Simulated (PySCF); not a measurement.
Ligand exchange on a metal centre used in film growth or etching (MOX3, M = Nb). Gas-phase values, no solvent. One relaxed conformer stands for each flexible species; it need not be the lowest.

The numbers are results of PBE-D3(BJ)/def2-TZVP // TPSS-D3(BJ)/def2-SVP run with PySCF 2.14.0, not measurements. All candidates: neutral, multiplicity 1. 

```
Property          Value
-------------  --------
LUMO           -1.76 eV
HOMO           -7.59 eV
HOMO–LUMO gap   5.83 eV
```

Problem. Identify which member has these values.
(A) [Nb(=O)(F)3]
(B) [Nb(=O)(OH)3]
(C) [Nb(=O)(H)3]
(D) [Nb(=O)(OCH3)3]

Solution. B, [Nb(=O)(OH)3]. The others give [Nb(=O)(OCH3)3]: -1.31 eV, -6.57 eV, 5.25 eV; [Nb(=O)(H)3]: -3.74 eV, -7.78 eV, 4.04 eV; [Nb(=O)(F)3]: -3.30 eV, -8.91 eV, 5.61 eV
